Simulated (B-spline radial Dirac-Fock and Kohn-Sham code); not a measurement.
**The Fr atom: differential elastic cross section for electrons at 34.9 keV**

Model: relativistic (Dirac) partial waves in the static field of the Dirac-Fock atom with Furness-McCarthy exchange, without polarisation or absorption potentials. Program: an atomic code on a B-spline grid.

```tsv
θ (°)	dσ/dΩ (a₀²/sr)	Sherman function
5	8.71	0.000
10	1.08	0.000
15	0.308	-0.002
20	0.129	-0.004
25	0.0633	-0.003
30	0.0345	0.005
35	0.0206	0.021
40	0.0133	0.042
45	0.00902	0.066
50	0.00644	0.087
55	0.00480	0.098
60	0.00371	0.095
65	0.00297	0.076
70	0.00244	0.040
75	0.00206	-0.010
80	0.00179	-0.070
85	0.00158	-0.136
90	0.00143	-0.201
95	0.00132	-0.260
100	0.00123	-0.311
105	0.00117	-0.351
110	0.00112	-0.378
115	0.00109	-0.393
120	0.00106	-0.395
125	0.00105	-0.388
130	0.00104	-0.372
135	0.00103	-0.348
140	0.00103	-0.319
145	0.00103	-0.286
150	0.00103	-0.250
155	0.00103	-0.211
160	0.00103	-0.170
165	0.00103	-0.128
170	0.00103	-0.086
175	0.00103	-0.043
```

The total elastic cross section is 1.93 a₀², the first transport cross section 0.0299 a₀² and the second, weighted with (3/2) sin²θ, 0.0571 a₀². The mean deflection is ⟨1 − cos θ⟩ = 0.0155, and 0.36 % of the collisions scatter beyond 90°.

On this grid of angles the cross section has a minimum near 145°.

Values without a named source are computed, but for edge energies of neutral atoms, which are taken from tables.
